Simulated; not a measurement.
`O/[C]([GaH2])=C/[SiH3]`, charge 0, multiplicity 1.

Task: Give a relaxed structure at PBE0-D4/def2-TZVP. (Best estimate.)

Result: The calculation gave: 
Z-matrix (Å, degrees):
```
Si
C 1 1.846
H 1 1.489 2 110.6
H 1 1.489 2 110.6 3 118.5
H 1 1.485 2 111.1 3 -120.8
C 2 1.344 1 127.8 3 120.8
H 2 1.093 1 116.6 3 -59.2
Ga 6 1.976 2 128.0 1 0.0
O 6 1.368 2 117.3 1 180.0
H 8 1.581 6 110.1 2 180.0
H 8 1.555 6 127.6 2 0.0
H 9 0.962 6 109.7 2 -180.0
```
Point group Cs.
This is one stationary point; other conformers may exist.

Wall-clock time of a run on this molecule: PBE0-D4/def2-TZVP vibrational analysis, 3 min. It ran on 4 threads of Intel Xeon Platinum 8581C. Shared host; development build.
